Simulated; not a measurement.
Program: an electronic-structure code.

The input (input.yaml):

```yaml
crystal:
  periodic: [false, false, false]
  atoms:
    - { symbol: Al, position_ang: [0.0179, 1.4093, 1.003] }
    - { symbol: O, position_ang: [-0.2459, 0.0367, -0.6673] }
    - { symbol: C, position_ang: [-0.4401, -1.3564, -0.6966] }
    - { symbol: F, position_ang: [-0.6472, 2.8668, 0.6977] }
    - { symbol: F, position_ang: [0.0353, 0.6743, 2.4585] }
    - { symbol: H, position_ang: [0.9615, 0.4287, -0.5779] }
    - { symbol: F, position_ang: [1.8152, 1.1035, -0.059] }
    - { symbol: H, position_ang: [-0.1234, -1.7199, -1.6805] }
    - { symbol: H, position_ang: [-1.502, -1.5712, -0.561] }
    - { symbol: H, position_ang: [0.1287, -1.8716, 0.0831] }
magnetization:
  spin_polarized: true
basis:
  gaussian: { orbitals: "6-31G" }
hamiltonian:
  xc: revpbe
md:
  timestep: 0.5
  n_steps: 25
  ensemble: nve
  temperature: 600.0
  initial_velocities: maxwell_boltzmann
  seed: 199819
  dt: 0.5
```

Run as:

```bash
$ dft run input.yaml --threads 1 --pin off --max-ram 2048MiB --backend cpu --events-out ev --progress --plain --runs-dir out
```

What happens when this is run?

The program refused the input.

```
Error: YAML parse error: error: line 27 column 3: unknown field `dt`, expected one of timestep, n_steps, ensemble, temperature, temperature_schedule, friction, pressure, stress_2d, fix_cell, beads, quantum_up_to, nose_hoover, initial_velocities, initial_site_velocities, seed, constraints, density_extrapolation, masses
  --> <input>:27:3
   |
25 |   initial_velocities: maxwell_boltzmann
26 |   seed: 199819
27 |   dt: 0.5
   |   ^ unknown field `dt`, expected one of timestep, n_steps, ensemble, temperature, temperature_schedule, friction, pressure, stress_2d, fix_cell, beads, quantum_up_to, nose_hoover, initial_velocities, initial_site_velocities, seed, constraints, density_extrapolation, masses
```

Timing: the revPBE/6-31G dynamics run behind this (10 atoms in its input) lasted 0.03 s of wall time on one thread of Arm Neoverse V2. The host was shared with other jobs. The program was a development build.
